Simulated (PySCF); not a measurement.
Screening by computed properties: pick the candidate that meets the target.

Species are written as SMILES; each is one conformer at its optimised geometry, gas phase, non-relativistic unless stated; the electronic structure was computed with PySCF and density fitting.

Dipoles, sizes and rotational constants follow the conformer. The torsions of the flexible species, by atom-mapped SMILES:
- `[CH2:1]=[C:2]=[C:3]([CH2:4][C:5]([NH2:6])=[O:7])[CH:8]([Cl:9])[Cl:10]`: C2–C3–C4–C5 -108°, C3–C4–C5–N6 111°, C2–C3–C8–Cl9 20°, H–N6–C5–C4 -178°, H–N6–C5–C4 -1°
- `[F:1]/[CH:2]=[CH:3]/[C:4](=[CH:5]/[Cl:6])[CH2:7][Cl:8]`: C2–C3–C4–C5 -175°, C3–C4–C7–Cl8 -71°
- `[CH3:1][SiH2:2][Si@H:3]([CH:4]([CH3:5])[CH3:6])[C:7]([F:8])([F:9])[F:10]`: C1–Si2–Si3–C4 72°, Si2–Si3–C4–C5 60°, Si2–Si3–C7–F8 -161°
- `[CH2:1]=[CH:2][P+:3]([CH3:4])([CH:5]=[CH2:6])[CH2:7][CH3:8]`: C1–C2–P3–C4 177°, C2–P3–C5–C6 118°, C2–P3–C7–C8 180°
- `[OH:1][CH2:2][C@@H:3]1[O:4][CH2:5][C:6]12[CH2:7][O:8][CH2:9]2`: O1–C2–C3–O4 -64°, H–O1–C2–C3 50°
- `[CH2:1]=[CH:2][C@@H:3]1[CH2:4][P@H+:5]([CH3:6])[C@H:7]1[CH3:8]`: C1–C2–C3–C4 -126°
- `[CH3:1][C@@H:2]1[CH2:3][CH2:4][P@+:5]1([CH3:6])[CH2:7][SiH3:8]`: C4–P5–C7–Si8 -171°
- `[SiH3:1][S:2][CH2:3][SiH2:4]/[CH:5]=[CH:6]\[Cl:7]`: Si1–S2–C3–Si4 83°, S2–C3–Si4–C5 50°, C3–Si4–C5–C6 177°

Question: Wanted: HOMO energy above -8 eV (PBE0/pcSseg-1) and dipole moment above 2.6 D (PBE0/pcSseg-1), at GFN2-xTB geometries. Which candidate meets both?
A. `Fc1ccc(F)c(F)c1F`
B. `F/C=C/C(=C/Cl)CCl`
C. `[Si@H]([SiH2]C)(C(F)(F)F)C(C)C`
D. `C=C=C(CC(N)=O)C(Cl)Cl`
E. `CC(C)(C)F`

Answer: D. Computed values:
```
                       species  HOMO energy  dipole moment
                     CC(C)(C)F     -9.06 eV         1.90 D
[Si@H]([SiH2]C)(C(F)(F)F)C(C)C     -8.27 eV         2.66 D
              Fc1ccc(F)c(F)c1F     -7.67 eV         2.45 D
         C=C=C(CC(N)=O)C(Cl)Cl     -7.37 eV         5.68 D
             F/C=C/C(=C/Cl)CCl     -6.92 eV         1.62 D
```

Question: Wanted: smallest rotational constant above 1.1 GHz (GFN2-xTB) and HOMO–LUMO gap above 6.6 eV (PBE0/pcSseg-1), at GFN2-xTB geometries. Which candidate meets both?
A. `C=C[P+](C)(C=C)CC`
B. `C1[P@H+](C)[C@@H](C)[C@@H]1C=C`
C. `C[C@@H]1CC[P@+]1(C)C[SiH3]`
D. `C=C=C(C(Cl)Cl)CC(=O)N`
E. `OC[C@@H]1OCC12COC2`
F. `[SiH3]SC[SiH2]/C=C\Cl`

Answer: A. Computed values:
```
                       species  smallest rotational constant  HOMO–LUMO gap
         [SiH3]SC[SiH2]/C=C\Cl                     0.452 GHz        6.04 eV
         C=C=C(C(Cl)Cl)CC(=O)N                     0.574 GHz        6.70 eV
    C[C@@H]1CC[P@+]1(C)C[SiH3]                     0.813 GHz        9.01 eV
C1[P@H+](C)[C@@H](C)[C@@H]1C=C                     0.884 GHz        6.46 eV
            OC[C@@H]1OCC12COC2                     0.967 GHz        8.36 eV
             C=C[P+](C)(C=C)CC                     1.149 GHz        7.10 eV
```

Time and hardware: 10 timed runs behind this (PBE0/pcSseg-1 NMR shielding; inputs of 12 to 24 atoms) needed 11 s to 2.5 min of wall time each (median 40 s), on one thread of various AMD EPYC, Arm Neoverse and Intel Xeon processors (where recorded). Some hosts were shared with other jobs.
